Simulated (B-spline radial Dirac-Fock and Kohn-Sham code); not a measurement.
Core and valence levels of Am²²⁺

System: americium as Am²²⁺ in the configuration [Xe] 4f14 5d5; nuclear rms radius 5.9048 fm (A = 243).

Input of the calculation (task.json; shells as n, l, electrons):

```json
{"items": [{
  "Z": 95,
  "q": 22,
  "cfg": [[1, 0, 2], [2, 0, 2], [2, 1, 6], [3, 0, 2], [3, 1, 6], [3, 2, 10], [4, 0, 2], [4, 1, 6], [4, 2, 10], [4, 3, 14], [5, 0, 2], [5, 1, 6], [5, 2, 5]],
  "A": 243,
  "rrms": 5.9048,
  "do": ["binding"]
}]}
```

Launch: `python xray_run.py task.json out`

These are calculated numbers from a radial finite-basis atomic code; the model is Dirac-Fock ΔSCF + Breit + QED. The model has no electron correlation. Energies are counted from the vacuum level.

All terms are in eV, carry their sign (relaxation lowers the binding energy) and add up to the binding energy; ⟨r⟩ is the mean radius of the orbital in the initial state.

```tsv
subshell	−ε (Koopmans)	relaxation	Gaunt	retardation	QED	binding energy	⟨r⟩ (bohr)
K	126426.7	-96.30	-595.15	57.84	-287.48	125505.6	0.013
L1	24517.5	-53.34	-73.76	5.82	-48.58	24347.6	0.054
L2	23661.7	-59.37	-123.85	11.51	-4.57	23485.4	0.043
L3	19162.1	-52.68	-77.22	18.70	-6.52	19044.4	0.054
M1	6720.0	-26.19	-14.98	1.21	-11.43	6668.6	0.140
M2	6330.8	-27.82	-24.97	1.90	-1.42	6278.4	0.131
M3	5273.9	-24.27	-15.12	3.86	-1.78	5236.6	0.150
M4	4665.5	-27.98	-11.25	1.13	0.77	4628.2	0.130
M5	4456.5	-26.82	-7.98	1.23	0.26	4423.2	0.135
N1	2158.1	-8.23	-3.69	0.32	-3.09	2143.4	0.303
N2	1979.4	-8.43	-6.14	0.46	-0.32	1965.0	0.301
N3	1694.1	-6.80	-3.43	0.97	-0.43	1684.5	0.336
N4	1409.8	-7.22	-2.09	0.19	0.23	1400.9	0.331
N5	1357.3	-6.74	-1.29	0.22	0.10	1349.6	0.342
N6	983.8	-7.61	-0.19	-0.06	0.21	976.2	0.326
N7	969.8	-7.35	0.18	-0.05	0.16	962.8	0.331
O1	856.3	-1.26	-1.03	0.09	-0.86	853.3	0.610
O2	778.3	-1.24	-1.62	0.12	-0.08	775.5	0.625
O3	700.1	-0.94	-0.90	0.27	-0.11	698.4	0.686
O4,5	577.7	-0.77	-0.36	0.06	0.05	576.7	0.745
```

For the deepest level, K (1s), the Breit terms make up -0.428 % of the binding energy, QED -0.229 % and orbital relaxation -0.077 %.

Going to the tabulated ground configuration of the next ion removes an electron from O4,5 (5d), computed at 576.7 eV. NIST lists 571 ± 4 eV as the ionisation energy of this species (theoretical), -5.72 eV from the computed value. Where a p, d or f shell is open in either ion the computed value averages over both j values and all terms, while the table refers to the lowest levels; that difference holds spin-orbit splitting (largest in heavy or highly charged ions), term energies where several electrons share open shells, and correlation, and it can reach 10 % or more.
